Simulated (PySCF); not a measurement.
Compound: ZrCp2Cl2, C10H10Cl2Zr (singlet state).
Bonds: Zr1–C2, Zr1–C3, Zr1–C4, Zr1–C5, Zr1–C6, Zr1–C12, Zr1–C13, Zr1–C14, Zr1–C15, Zr1–C16, Zr1–Cl22, Zr1–Cl23, C2–C3, C2–C6, C3–C4, C4–C5, C5–C6, C12–C13, C12–C16, C13–C14, C14–C15, C15–C16. Hydrogens: H7 on C2; H8 on C3; H9 on C4; H10 on C5; H11 on C6; H17 on C12; H18 on C13; H19 on C14; H20 on C15; H21 on C16.

Method: PBE0-D3(BJ)/def2-SVP geometry optimisation, gas phase, def2 core potentials past Kr in PySCF; density fitting, grid level 1; the optimiser is geomeTRIC in internal coordinates, started from a GFN2-xTB structure.

At the end of the run (lengths in Å): Zr1–Cl23 2.415, Zr1–Cl22 2.415, Zr1–C14 2.525, Zr1–C13 2.523, Zr1–C4 2.532, Zr1–C3 2.508, Zr1–C15 2.530, Cl22–Zr1–Cl23 98.3°, C2–Zr1–Cl22 117.4°, C16–Zr1–Cl22 102.8°, C3–Zr1–Cl22 85.7°, C2–Zr1–C4–C3 -37°, C2–Zr1–C5–C4 -78°, C2–Zr1–C12–C13 -159°, H17–C12–C16–Zr1 114°, H7–C2–C6–Zr1 114°.

**Question.** These geometries were met on the way; a selection of coordinates is given. Order them by energy above the end point, lowest first.
A. Zr1–Cl23 2.330, Zr1–Cl22 2.330, Zr1–C14 2.471, Zr1–C13 2.476, Zr1–C4 2.488, Zr1–C3 2.467, Zr1–C15 2.490, Cl22–Zr1–Cl23 92.9°, C2–Zr1–Cl22 119.9°, C16–Zr1–Cl22 104.9°, C3–Zr1–Cl22 87.3°, C2–Zr1–C4–C3 -38°, C2–Zr1–C5–C4 -78°, C2–Zr1–C12–C13 -158°, H17–C12–C16–Zr1 123°, H7–C2–C6–Zr1 123°
B. Zr1–Cl23 2.427, Zr1–Cl22 2.427, Zr1–C14 2.511, Zr1–C13 2.515, Zr1–C4 2.527, Zr1–C3 2.503, Zr1–C15 2.524, Cl22–Zr1–Cl23 94.9°, C2–Zr1–Cl22 118.8°, C16–Zr1–Cl22 104.0°, C3–Zr1–Cl22 86.8°, C2–Zr1–C4–C3 -37°, C2–Zr1–C5–C4 -78°, C2–Zr1–C12–C13 -159°, H17–C12–C16–Zr1 117°, H7–C2–C6–Zr1 118°
C. Zr1–Cl23 2.417, Zr1–Cl22 2.417, Zr1–C14 2.521, Zr1–C13 2.520, Zr1–C4 2.532, Zr1–C3 2.507, Zr1–C15 2.528, Cl22–Zr1–Cl23 96.7°, C2–Zr1–Cl22 118.1°, C16–Zr1–Cl22 103.3°, C3–Zr1–Cl22 86.2°, C2–Zr1–C4–C3 -37°, C2–Zr1–C5–C4 -78°, C2–Zr1–C12–C13 -159°, H17–C12–C16–Zr1 114°, H7–C2–C6–Zr1 114°
D. Zr1–Cl23 2.425, Zr1–Cl22 2.425, Zr1–C14 2.503, Zr1–C13 2.508, Zr1–C4 2.520, Zr1–C3 2.497, Zr1–C15 2.519, Cl22–Zr1–Cl23 93.8°, C2–Zr1–Cl22 119.3°, C16–Zr1–Cl22 104.5°, C3–Zr1–Cl22 87.2°, C2–Zr1–C4–C3 -37°, C2–Zr1–C5–C4 -78°, C2–Zr1–C12–C13 -159°, H17–C12–C16–Zr1 120°, H7–C2–C6–Zr1 120°

**Answer.** C (0.004 eV), B (0.041 eV), D (0.109 eV), A (0.355 eV).

| step | E above end (eV) | rms distance from the end, all atoms (Å) | largest force (eV/Å) | rms shift of all bonds from the end (Å) |
| --- | --- | --- | --- | --- |
| 3 | 0.004 | 0.012 | 0.145 | 0.001 |
| 2 | 0.041 | 0.040 | 0.343 | 0.005 |
| 1 | 0.109 | 0.063 | 0.396 | 0.008 |
| 0 | 0.355 | 0.076 | 1.278 | 0.029 |

Rows stand in the order of the answer.

Time and hardware: the PBE0-D3(BJ)/def2-SVP geometry optimisation behind this (23 atoms in its input) took 12 min of wall time on 2 threads of Arm Neoverse V1, with a peak memory of 1.7 GiB. The host was shared, so the time is rough.
